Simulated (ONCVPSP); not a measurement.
**Varying the ONCV potential for thorium**

Base potential:

ONCVPSP 4.0.1 input, shortened (lines: element, Z, core and valence counts, functional; n l f; lmax; l rc ep ncon nbas qcut; lloc lpopt rc5 dvloc0; l nproj debl; icmod fcfact rcfact), LDA (Perdew-Zunger), scalar-relativistic:

```
  Th 90.00   13    4        3      upf
    1    0    2.00
    2    0    2.00
    2    1    6.00
    3    0    2.00
    3    1    6.00
    3    2   10.00
    4    0    2.00
    4    1    6.00
    4    2   10.00
    4    3   14.00
    5    0    2.00
    5    1    6.00
    5    2   10.00
    6    0    2.00
    6    1    6.00
    6    2    2.00
    7    0    2.00
    3
    0    2.35    0.00    3    6    3.80
    1    2.05    0.00    3    6    4.00
    2    2.90    0.00    4    7    3.50
    3    2.35    0.17    3    7    5.20
    4    5    2.05    3.00
    0    2    1.40
    1    2    2.20
    2    3    2.80
    3    3    3.30
    3    2.25    1.70
```

In the f channel the program set the typed energies aside and used -0.147, 3.153, 6.453 Ha.

Cutoffs, loose and tight: the cutoffs (Ha) at which the residual kinetic energy of the hardest occupied pseudo-wave falls to 1 and 0.1 mHa per electron. They do not see the model core or the augmentation charge, which bear on the density cutoff. Test errors are all-electron minus pseudo excitation energies from the reference, over the configurations 6s2 6p6 6d2 7s1; 6s2 6p6 6d2 7s0; 6s2 6p6 6d1 7s0; 6s2 6p6 6d2 7s1.5. A dash means not determined; rows that change the core or the reference have their own tests.

For the base: The cutoffs count occupied waves only; projector 2 of the f channel, the hardest unoccupied one, needs 65 Ha at the loose tolerance.

A true bound ghost makes a file unfit for plane-wave use even where its test errors are small: the radial tests pick states by their node count and pass the ghost by.

| change | outcome | cutoff, loose | cutoff, tight | bound ghosts | GHOST(+) flags above zero | largest test error (meV) |
| --- | --- | --- | --- | --- | --- | --- |
| base | generated, projector energies reset by the program | 14 Ha | 32 Ha | none | none | -33 |
| local potential polynomial inside 2.05 bohr (lpopt 5, dvloc0 -2 Ha) | generated, projector energies reset by the program | 14 Ha | 32 Ha | none | s, p, d | -33 |
| local potential polynomial inside 2.05 bohr (lpopt 5, dvloc0 -0.5 Ha) | generated, projector energies reset by the program | 14 Ha | 32 Ha | none | s | -34 |
| local potential polynomial inside 2.05 bohr (lpopt 5, dvloc0 0.5 Ha) | generated, projector energies reset by the program | 14 Ha | 32 Ha | none | s | -34 |
| local potential polynomial inside 2.05 bohr (lpopt 5, dvloc0 2 Ha) | generated, projector energies reset by the program | 14 Ha | 32 Ha | none | s | -34 |
| local potential polynomial inside 2.05 bohr (lpopt 5, dvloc0 4 Ha) | generated, projector energies reset by the program | 14 Ha | 32 Ha | none | none | -34 |
| local potential polynomial inside 2.05 bohr (lpopt 5, dvloc0 5 Ha) | generated, projector energies reset by the program | 14 Ha | 32 Ha | none | none | -34 |
| local potential polynomial inside 2.05 bohr (lpopt 5, dvloc0 6.5 Ha) | generated, projector energies reset by the program | 14 Ha | 32 Ha | none | none | -34 |
| local potential polynomial inside 2.05 bohr (lpopt 5, dvloc0 8 Ha) | generated, projector energies reset by the program | 14 Ha | 32 Ha | none | none | -34 |

Task: What comes out with this change to the base: local potential polynomial inside 2.05 bohr (lpopt 5, dvloc0 9 Ha)?

Result: outcome: generated, projector energies reset by the program; cutoff, loose: 14 Ha; cutoff, tight: 32 Ha; bound ghosts: p; GHOST(+) flags above zero: none; largest test error (meV): -34.

Reading the sweep of the dvloc0 (base included, trends over the rows without a ghost): The loose cutoff stays near 14 Ha. The median size of the test errors (rows with all tests solved) stays near 13.3 meV. Bound ghosts are found at 9 Ha.

Cost: 9 timed runs behind this needed 5.4 to 5.5 s of wall time each (median 5.4 s), on one thread (processor not recorded).
